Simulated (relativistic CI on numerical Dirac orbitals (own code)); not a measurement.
Radial Dirac CI calculation of Cn⁵⁰⁺: levels, rates and radial parameters.

Command:

```sh
python run_levels.py task.json out
```

Input:

```
atom Cn  Z=112  charge=50  electrons=62
nucleus A=285  rms_radius_fm=6.0716
hamiltonian dirac-coulomb  breit=on  qed=on  c_scale=1
orbitals kli  potential=per-configuration
slater_scale 1
correlation none
mixing on
configurations
  [Kr] 4d10 4f14 5s2
  [Kr] 4d10 4f14 5s 5p
  [Kr] 4d10 4f14 5p2
  [Kr] 4d10 4f14 5s 5d
  [Kr] 4d10 4f14 5s 5f
  [Kr] 4d10 4f14 5d2
  [Kr] 4d10 4f12 5s2 5p2
  [Kr] 4d10 4f14 5s 5g
  [Kr] 4d10 4f14 5p 5d
  [Kr] 4d10 4f13 5s2 5p
  [Kr] 4d10 4f13 5s 5p2
  [Kr] 4d10 4f14 5f2
  [Kr] 4d10 4f14 5p 5f
  [Kr] 4d10 4f12 5s2 5d2
  [Kr] 4d10 4f14 5g2
  [Kr] 4d10 4f13 5s 5p 5d
  [Kr] 4d10 4f14 5s 6s
  [Kr] 4d10 4f13 5s2 5d
  [Kr] 4d10 4f14 5p 5g
  [Kr] 4d10 4f14 5d 5f
  [Kr] 4d10 4f12 5s2 5f2
  [Kr] 4d8 4f14 5s2 5p2
  [Kr] 4d10 4f14 5s 6p
  [Kr] 4d10 4f13 5s 5p 5f
  [Kr] 4d9 4f14 5s 5p2
  [Kr] 4d10 4f13 5s 5d2
  [Kr] 4d10 4f13 5s2 5f
  [Kr] 4d10 4f14 5d 5g
  [Kr] 4d9 4f14 5s2 5p
  [Kr] 4d10 4f12 5s2 5p 5d
  [Kr] 4d10 4f14 5s 6d
  [Kr] 4d10 4f12 5s2 5g2
  [Kr] 4d10 4f13 5s 5p 5g
  [Kr] 4d10 4f13 5s2 6s
  [Kr] 4d10 4f13 5s 5d 5f
  [Kr] 4d9 4f14 5s 5p 5d
  [Kr] 4d8 4f14 5s2 5d2
  [Kr] 4d10 4f14 5s 6f
  [Kr] 4d10 4f14 5f 5g
  [Kr] 4d10 4f13 5s2 5g
end
```

Hardware: one thread of Neoverse-V1, on a shared host. Rates were computed among at most 500 levels.

How large is the problem, and how long does it take?

5655 determinants at the lowest M give 5655 levels; 311 SCF iterations in all; about 9 s of CPU and 0.29 GiB at the peak.
